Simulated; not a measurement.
A further run on W(C6H5Cl)(CO)3 (C9H5ClO3W).

```yaml
crystal:
  periodic: [false, false, false]
  atoms:
    - {symbol: W, position_ang: [-0.041648, 0.021752, -0.721068]}
    - {symbol: C, position_ang: [1.328858, -0.360439, 1.168099]}
    - {symbol: Cl, position_ang: [3.008119, -0.793658, 1.208548]}
    - {symbol: C, position_ang: [0.349618, -1.392548, 1.169280]}
    - {symbol: C, position_ang: [-1.025182, -1.017543, 1.137820]}
    - {symbol: C, position_ang: [-1.418962, 0.347011, 1.204815]}
    - {symbol: C, position_ang: [-0.413991, 1.353222, 1.173797]}
    - {symbol: C, position_ang: [0.970050, 1.016402, 1.205560]}
    - {symbol: H, position_ang: [0.655962, -2.439022, 1.160130]}
    - {symbol: H, position_ang: [-1.786674, -1.800429, 1.101710]}
    - {symbol: H, position_ang: [-2.475337, 0.619413, 1.201814]}
    - {symbol: H, position_ang: [-0.702349, 2.407197, 1.165508]}
    - {symbol: H, position_ang: [1.744123, 1.784225, 1.223142]}
    - {symbol: C, position_ang: [1.519498, -0.350161, -1.898171]}
    - {symbol: O, position_ang: [2.468163, -0.576788, -2.524108]}
    - {symbol: C, position_ang: [-0.478541, 1.563469, -1.898341]}
    - {symbol: O, position_ang: [-0.746069, 2.494622, -2.537087]}
    - {symbol: C, position_ang: [-1.143457, -1.099739, -1.938897]}
    - {symbol: O, position_ang: [-1.812181, -1.776998, -2.602570]}
basis:
  gaussian: {orbitals: def2-mTZVPP}
hamiltonian: {xc: {name: SPW92}}
scf: {omitted_lower_state_checks: [starts]}
output: {forces: true}
```

```sh
$ dft run in.yaml --threads 2 --pin off --events-out ev --progress --plain --max-ram 32768MiB --backend cuda --devices 0, --max-vram 18GiB
```

Shortened log:

```
Functional definition: SPW92
3003 factors; their error is unknown
mean field evaluation 1: about -29714.6231 eV, gradient 1.1e2 eV
mean field evaluation 2: about -29639.7834 eV, gradient 2.1e2 eV
mean field evaluation 4: about -29736.5673 eV, gradient 3.5e1 eV
mean field evaluation 8: about -29740.1377 eV, gradient 1.3e0 eV
mean field evaluation 16: about -29740.0949 eV, gradient 3.7e-2 eV
mean field -29740.09487103 eV, -1092.9283279499 hartree, gradient 3.6e-5 eV, S^2 0.000000; 0 other end points of the search recorded, 0 dependent functions left out
reference -29740.09491878 eV, -1092.9283297049 hartree; 57, 57 occupied and 274, 274 virtual orbitals, 3003 factors
Total energy: -29740.09491878 eV, -1092.9283297049 hartree
Atom 0 at    -0.041648     0.021752    -0.721068 Å, force    -0.016048    -0.005435     0.187637 eV/Å
Atom 1 at     1.328858    -0.360439     1.168099 Å, force    -0.276834     0.074400    -0.117810 eV/Å
Atom 2 at     3.008119    -0.793658     1.208548 Å, force    -0.254814     0.066765    -0.000717 eV/Å
Atom 3 at     0.349618    -1.392548     1.169280 Å, force    -0.119095     0.592347    -0.168988 eV/Å
Atom 4 at    -1.025182    -1.017543     1.137820 Å, force     0.359075     0.362749    -0.103387 eV/Å
Atom 5 at    -1.418962     0.347011     1.204815 Å, force     0.545241    -0.132581    -0.181837 eV/Å
Atom 6 at    -0.413991     1.353222     1.173797 Å, force     0.132844    -0.489947    -0.115929 eV/Å
Atom 7 at     0.970050     1.016402     1.205560 Å, force    -0.384298    -0.458516    -0.185195 eV/Å
Atom 8 at     0.655962    -2.439022     1.160130 Å, force     0.027977    -0.049114    -0.007264 eV/Å
Atom 9 at    -1.786674    -1.800429     1.101710 Å, force    -0.021415    -0.025249    -0.013039 eV/Å
Atom 10 at    -2.475337     0.619413     1.201814 Å, force    -0.033222     0.008326    -0.006906 eV/Å
Atom 11 at    -0.702349     2.407197     1.165508 Å, force    -0.006412     0.032834    -0.011874 eV/Å
Atom 12 at     1.744123     1.784225     1.223142 Å, force     0.047919     0.029908    -0.005199 eV/Å
Atom 13 at     1.519498    -0.350161    -1.898171 Å, force    -0.204204     0.052056     0.137129 eV/Å
Atom 14 at     2.468163    -0.576788    -2.524108 Å, force    -0.185514     0.042599     0.103444 eV/Å
Atom 15 at    -0.478541     1.563469    -1.898341 Å, force     0.051537    -0.190395     0.125753 eV/Å
Atom 16 at    -0.746069     2.494622    -2.537087 Å, force     0.057105    -0.203499     0.113929 eV/Å
Atom 17 at    -1.143457    -1.099739    -1.938897 Å, force     0.140389     0.149132     0.134186 eV/Å
Atom 18 at    -1.812181    -1.776998    -2.602570 Å, force     0.139769     0.143620     0.116069 eV/Å
Dipole moment:    -0.236399     0.043273     1.111291 e Å
Checks for a lower state left out: starts
```

Run time 11 s (2 threads of AMD EPYC 7R13 on a shared host and a share (18 GiB) of an NVIDIA H100 80GB HBM3).

In the def2 sets W takes a core potential; there is no spin–orbit coupling.
